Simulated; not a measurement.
The mean radii <r> (bohr) of the occupied orbitals of an atom or ion are listed with their occupations. Method: scalar-relativistic Kohn-Sham, LB94 model potential, spin-polarised, spherical densities, finite nucleus; Fermi nuclear charge, rms radius of each element as measured or else 0.836 A^(1/3) + 0.57 fm; computed with a radial shooting solver on a logarithmic mesh with Libxc functionals.

orbital  occ.      <r>
1s down     1  0.01552
1s up       1  0.01552
2s down     1  0.06528
2s up       1  0.06528
2p down     3  0.05955
2p up       3  0.05955
3s up       1   0.1682
3s down     1   0.1682
3p up       3   0.1704
3p down     3   0.1703
3d up       5   0.1544
3d down     5   0.1543
4s up       1   0.3631
4s down     1   0.3633
4p up       3   0.3846
4p down     3   0.3850
4d up       5   0.3955
4d down     5   0.3960
4f up       7   0.3858
4f down     3   0.3863

Name the element and its charge. Open shells, if any, are filled with parallel spins first.

Answer. Z = 84, polonium, charge +28: Po28+ in [Kr] 4d10 4f10. The 1s radius gives Z: for a bare nucleus <r> = (2 gamma + 1)/(2Z) with gamma = sqrt(1 - (Z/c)^2), 0.01536 bohr for Z = 84, and screening makes it slightly larger (0.01552 here). The occupations add up to 56, and the charge is Z minus that.

Cost: the run behind this took 0.18 s on one thread (processor not recorded).
